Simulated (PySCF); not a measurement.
Species: 3-methylindole, C9H9N.
Bonds: C1–C2, C2–C3 (aromatic), C3–N4 (aromatic), N4–C5 (aromatic), C5–C6 (aromatic), C6–C7 (aromatic), C7–C8 (aromatic), C8–C9 (aromatic), C9–C10 (aromatic), C2–C10 (aromatic), C5–C10 (aromatic). Hydrogens: H11, H12, H13 on C1; H14 on C3; H15 on N4; H16 on C6; H17 on C7; H18 on C8; H19 on C9.

The same species was optimised twice, with GFN2-xTB and with PBE0-D3(BJ)/def2-SVP (PySCF), and the same property calculations (PySCF, gas phase) were run on both structures.

| coordinate | GFN2-xTB | PBE0-D3(BJ)/def2-SVP | change |
| --- | --- | --- | --- |
| C8–C9 (Å) | 1.376 | 1.388 | +0.012 |
| C7–C8 (Å) | 1.398 | 1.408 | +0.010 |
| C2–C3 (Å) | 1.363 | 1.373 | +0.010 |
| C6–C7 (Å) | 1.378 | 1.388 | +0.010 |
| C9–C10 (Å) | 1.394 | 1.404 | +0.010 |
| C5–C6 (Å) | 1.389 | 1.398 | +0.009 |
| C2–C10 (Å) | 1.430 | 1.439 | +0.009 |
| N4–C5 (Å) | 1.364 | 1.370 | +0.006 |
| C3–N4 (Å) | 1.372 | 1.377 | +0.005 |
| C5–C10 (Å) | 1.416 | 1.421 | +0.005 |
| C1–C2 (Å) | 1.490 | 1.490 | 0.000 |
| C2–C10–C5 (°) | 106.9 | 107.3 | +0.4 |
| C3–N4–C5 (°) | 108.8 | 109.3 | +0.5 |
| C3–C2–C10 (°) | 106.4 | 105.9 | -0.5 |
| N4–C5–C10 (°) | 107.6 | 107.2 | -0.4 |
| C8–C9–C10 (°) | 118.7 | 119.0 | +0.3 |
| C7–C8–C9 (°) | 121.4 | 121.1 | -0.3 |
| C1–C2–C3 (°) | 127.3 | 127.6 | +0.3 |
| C5–C10–C9 (°) | 119.3 | 119.0 | -0.3 |

Rotational constants: A = 2639, B = 1287, C = 869.7 MHz (GFN2-xTB) against A = 2611, B = 1269, C = 858.7 MHz (PBE0-D3(BJ)/def2-SVP). Point groups within 0.08 Å: Cs and Cs. Atoms that the bonding makes alike are paired by their places after alignment.

On the GFN2-xTB structure: HOMO (eV) -5.81 [PBE0/pcSseg-1]; LUMO (eV) -0.25 [PBE0/pcSseg-1]; dipole (D) 2.10 [PBE0/pcSseg-1]; GIAO shielding of C1 (ppm) 174.3 [PBE0/pcSseg-1]; GIAO shielding of C2 (ppm) 69.7 [PBE0/pcSseg-1]; GIAO shielding of C3 (ppm) 62.1 [PBE0/pcSseg-1]; GIAO shielding of N4 (ppm) 123.0 [PBE0/pcSseg-1]; GIAO shielding of C5 (ppm) 46.8 [PBE0/pcSseg-1]; GIAO shielding of C6 (ppm) 72.6 [PBE0/pcSseg-1]; GIAO shielding of C7 (ppm) 60.0 [PBE0/pcSseg-1]; GIAO shielding of C8 (ppm) 62.9 [PBE0/pcSseg-1].

Question: What do these properties become on the PBE0-D3(BJ)/def2-SVP structure?

Answer: 
```csv
property,level,on GFN2-xTB,on PBE0-D3(BJ)/def2-SVP,change
HOMO (eV),PBE0/pcSseg-1,-5.81,-5.81,0.00
LUMO (eV),PBE0/pcSseg-1,-0.25,-0.32,-0.07
dipole (D),PBE0/pcSseg-1,2.10,2.09,-0.01
"energy, GFN2-xTB geometry as zero (kcal/mol)",PBE0/pcSseg-1,0.0,-0.3,-0.3
GIAO shielding of C1 (ppm),PBE0/pcSseg-1,174.3,172.4,-1.9
GIAO shielding of C2 (ppm),PBE0/pcSseg-1,69.7,68.2,-1.5
GIAO shielding of C3 (ppm),PBE0/pcSseg-1,62.1,59.7,-2.4
GIAO shielding of N4 (ppm),PBE0/pcSseg-1,123.0,120.6,-2.4
GIAO shielding of C5 (ppm),PBE0/pcSseg-1,46.8,45.7,-1.1
GIAO shielding of C6 (ppm),PBE0/pcSseg-1,72.6,70.4,-2.2
GIAO shielding of C7 (ppm),PBE0/pcSseg-1,60.0,57.1,-2.9
GIAO shielding of C8 (ppm),PBE0/pcSseg-1,62.9,60.1,-2.8
```

The heavy atoms differ by 0.013 Å rms after alignment. Among bonds between heavy atoms C8–C9 changes most (+0.012 Å). Changes are differences of the printed values. Neither structure is proved a minimum here.

Wall time of the runs with 19 atoms in the input: PBE0/pcSseg-1 NMR shielding (2 runs), 40 to 63 s each; PBE0-D3(BJ)/def2-SVP geometry optimisation, 1.9 min. They ran on one thread of Intel Xeon Platinum 8375C (where recorded). Each time covers all that its run computed. Some hosts were shared with other jobs.
